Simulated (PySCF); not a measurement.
Isomers C4H12N2Si:

A. SMILES C[Si](N)(N)C1CC1
B. SMILES N[Si]1(N)[C@@H](C)CC1
C. `C/C=N\N([SiH3])CC`

Spectrum 1. $^{1}$H NMR (300 MHz, computed): δ 6.45 (q, 1H), 5.02 (s, 3H), 3.59 (q, 2H), 2.08 (d, 3H), 1.07 (t, 3H). $^{13}$C{$^{1}$H} NMR (computed): δ 131.3 (CH), 61.6 (CH2), 18.3 (CH3), 17.9 (CH3).

Spectrum 2. $^{1}$H NMR (300 MHz, computed): δ 2.00 (m, 1H), 1.96 (m, 1H), 1.45 (m, 1H), 1.41 (m, 1H), 1.07 (d, 3H), 0.83 (m, 1H), 0.52 (br s, 2H), 0.41 (br s, 2H). $^{13}$C{$^{1}$H} NMR (computed): δ 39.4 (CH), 24.9 (CH2), 23.9 (CH2), 18.8 (CH3).

Spectrum 3. $^{1}$H NMR (300 MHz, computed): δ 0.45 (m, 2H), 0.17 (m, 2H), 0.05 (s, 3H), 0.04 (br s, 4H), -0.62 (m, 1H). $^{13}$C{$^{1}$H} NMR (computed): δ 2.3 (CH2), 1.8 (CH3), 1.4 (CH).

Method: GFN2-xTB structure, shieldings: GIAO PBE0/pcSseg-1, in PySCF (one computed conformer, no solvent, non-relativistic, one averaged value for each set of equivalent atoms).

δ = σ(ref) − σ, references computed at the same level: TMS for $^{1}$H (σref 31.72) and $^{13}$C (σref 186.93). Where no couplings were computed, multiplicities follow the n + 1 count of equivalent neighbours, and m marks all less simple cases (inequivalent or close neighbours, rings, F or P nearby). Shifts are as computed. Against solution values, carbons near 30 ppm lie about +3 ppm off and those near 130 ppm about +5 ppm. Of 1211 compounds with measured shifts, 218 miss one by over three times the rms of a fit or turn the order of signals round; such compounds aren't used in these exercises. OH and NH positions are gas-phase values without hydrogen bonding to other molecules.

Problem. Match each spectrum to its structure.

Solution. 1–C, 2–B, 3–A.

- Spectrum 1 (C): 4 $^{13}$C signals; δC 61.6 is an sp3 CH2 bonded to N; δC 18.3 is a methyl carbon.
- Spectrum 2 (B): 4 $^{13}$C signals; δC 23.9 is an sp3 CH2 in a ring; δC 18.8 is a methyl carbon.
- Spectrum 3 (A): 3 $^{13}$C signals; δC 2.3 is a three-membered-ring carbon; δC 1.8 is a methyl carbon bonded to Si.

Timing: 3 timed runs behind this (PBE0/pcSseg-1 NMR shielding; inputs of 19 atoms) took 27 s to 1.9 min of wall time each, on one thread of various Arm Neoverse and Intel Xeon processors. The hosts were shared, so the times are rough.
